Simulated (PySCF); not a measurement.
Species: (Me)3Zr-NH-SiH3, C3H13NSiZr (singlet state).
Geometry (PBE0-D3(BJ)/def2-SVP, Å), atoms numbered from 1 in this order:
```xyz
19
C3H13NSiZr angstrom
Zr    -0.3796   -0.3090   -0.1367
C      1.3130   -1.2261   -1.2452
C     -2.2928   -1.0122   -1.0217
C     -0.2299   -1.0269    1.9601
N     -0.1979    1.7231   -0.1860
Si     1.2363    2.5229    0.3946
H      2.2165   -1.2970   -0.6118
H      1.5927   -0.6663   -2.1553
H      1.0461   -2.2545   -1.5556
H     -2.4229   -0.6632   -2.0630
H     -3.1711   -0.6675   -0.4444
H     -2.3309   -2.1176   -1.0424
H     -0.7534   -1.9961    2.0695
H      0.8287   -1.1940    2.2330
H     -0.6542   -0.3320    2.7061
H     -0.9248    2.3323   -0.5636
H      1.9784    3.2641   -0.6742
H      0.9638    3.4850    1.5092
H      2.1193    1.4283    0.9122
```

Method used: PySCF 2.14.0, density-fitted response routines, TDDFT wB97X-D/def2-SVPD, vertical, gas phase, core orbitals frozen in the response, def2 core potentials past Kr. Spin–orbit coupling is left out.

Orbital energies (eV): HOMO-3 -9.73, HOMO-2 -9.64, HOMO-1 -9.33, HOMO -9.15, LUMO 0.80, LUMO+1 1.05, LUMO+2 1.30.

Computed singlets:

```tsv
state	E (eV)	f
S1	4.65	0.0005
S2	4.86	0.0011
S3	5.00	0.0007
S4	5.14	0.0023
S5	5.31	0.0001
S6	5.55	0.0036
S7	5.65	0.0049
S8	6.06	0.0033
S9	6.10	0.0096
S10	6.10	0.013
```

**Question.** Which orbital pair leads each of S1, S2, S3, S4, S5 and S7, and how does its energy difference Δε compare with the excitation energy?

**Answer.** 

| state | leading configuration | weight | Δε (eV) | E (eV) | E − Δε (eV) | f | other configurations |
| --- | --- | --- | --- | --- | --- | --- | --- |
| S1 | HOMO→LUMO | 0.84 | 9.95 | 4.65 | -5.29 | 0.0005 | H-3→L (10%) |
| S2 | HOMO-1→LUMO | 0.84 | 10.13 | 4.86 | -5.27 | 0.0011 | – |
| S3 | HOMO-1→LUMO+1 | 0.91 | 10.38 | 5.00 | -5.38 | 0.0007 | – |
| S4 | HOMO→LUMO+1 | 0.75 | 10.20 | 5.14 | -5.06 | 0.0023 | H-1→L (10%), H-3→L+1 (10%) |
| S5 | HOMO-2→LUMO | 0.93 | 10.44 | 5.31 | -5.13 | 0.0001 | – |
| S7 | HOMO-2→LUMO+1 | 0.69 | 10.69 | 5.65 | -5.04 | 0.0049 | H-3→L (19%) |

E − Δε runs from -5.38 to -5.04 eV. By orbital difference alone the order would be S1, S2, S4, S3, S5, S7.

H and L stand for HOMO and LUMO. The other states: S6 5.55 eV, f 0.0036, H-3→L (61%), H-2→L+1 (23%); S8 6.06 eV, f 0.0033, H→L+3 (54%), H→L+6 (24%); S9 6.10 eV, f 0.0096, H→L+4 (71%); S10 6.10 eV, f 0.013, H-1→L+3 (45%), H-1→L+6 (21%), H-3→L+1 (12%).

**Question.** Pair triplets and singlets of the same leading configuration (75% or more in both) and give the splittings.

**Answer.** 

```
configuration  triplet  E(T) (eV)  singlet  E(S) (eV)  E(S) − E(T) (eV)
    HOMO→LUMO       T1       4.41       S1       4.65             +0.24
  HOMO-1→LUMO       T2       4.51       S2       4.86             +0.35
HOMO-1→LUMO+1       T3       4.72       S3       5.00             +0.28
```

The 4 triplets are Tamm–Dancoff values, the singlets full response.

Summed over the main configurations (up to three a state, each over 8%) of all 10 singlets, the electron leaves HOMO with weight 3.08, HOMO-1 with weight 2.52, HOMO-2 with weight 1.85 and HOMO-3 with weight 1.12.

Hardware: Arm Neoverse V1, one thread, on a shared host. Cost: 81 s of wall time (grids of density and orbitals included), 1.3 GiB resident at most.
